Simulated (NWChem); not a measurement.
|  | SMILES | formula | geometry optimised at |
|---|---|---|---|
| A | [Cd]([SH])[O]C | CH4CdOS | PBE-D3(BJ)/def2-SVP |
| B | [NH]=[Zr]([NH2])[OH] | ZrN2H4O | PBE0/def2-SVP |
| C | [NH2][SnH2][Br] | SnNH4Br | PBE0/def2-SVP |
| D | [Cl][Al]([NH2])[Br] | AlNH2BrCl | B3LYP/6-31G* (spherical d) |

Task: Rank by dipole moment, lowest first, as NWChem gives it at MPW1K/def2-SVP; def2 core potentials past Kr. Flexible species stand in one conformer each, which need not be the lowest.

Result: A (1.26 D), C (1.82 D), B (2.28 D), D (2.58 D)
